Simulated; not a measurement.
Results of a calculation; reference values are marked as such.
Numerical settings for neutral livermorium, [Rn] 5f14 6d10 7s2 7p4. Code: a radial shooting solver on a logarithmic mesh with Libxc functionals. Model: scalar-relativistic Kohn-Sham, PBE, spin-polarised, spherical densities, finite nucleus; open shells are filled with parallel spins first (spin-orbit coupling, left out, can overturn this in heavy ions); Fermi nuclear charge, rms radius 6.12 fm (estimated from 0.836 A^(1/3) + 0.57 fm). The defaults (mesh step 0.008 in ln r, mesh end at 40 bohr or more with all orbitals vanishing there, Anderson mixing 0.5 over 9 steps, residual threshold near 1e-9 with the energy settled to 1e-9 hartree or 1e-11 of itself, here a cap of 86 iterations) give E = -51645.194 hartree and 7p at -4.555 eV in 14 iterations. Run on one thread of a shared host, so times are rough (Arm Neoverse N1): 0.49 s of CPU time, 0.49 s wall, 14 iterations on 2440 mesh points. Changes against that run (0 stands for a change within the tolerance of the run):

setting,iterations,converged,E (mhartree),e(7p) (meV),CPU (s)
mesh step in ln r 0.08,2,no,diverged,-,0.04
mesh step in ln r 0.005,14,yes,0,0,0.76
mesh step in ln r 0.05,14,yes,+1.43,0,0.11
mesh end (bohr) 3,14,level above zero,+3.89e+03,+3.19e+04,0.39
mesh end (bohr) 5,15,yes,+204,+3.61e+03,0.46
residual threshold 0.001,10,yes,0,-0.461,0.4
residual threshold 1e-13,30,yes,0,0,0.69
mixing 1.5,15,yes,0,0,0.53
"linear mixing, mixing 0.05",86,no,-116,-42.6,2.8
"linear mixing, mixing 0.8",86,no,0,0,2.5
mixing history 3,17,yes,0,0,0.55
iteration cap 3,3,no,-1.21e+03,-549,0.15

Settled on a wrong energy, with an occupied level pushed above zero by the early mesh end: mesh end (bohr) 3 (+3.89 hartree). Apart from these: settings that end as converged yet miss the energy by more than 1 mhartree: mesh step in ln r 0.05 (+0.00143 hartree); mesh end (bohr) 5 (+0.204 hartree). A mesh that ends early acts as a hard wall.
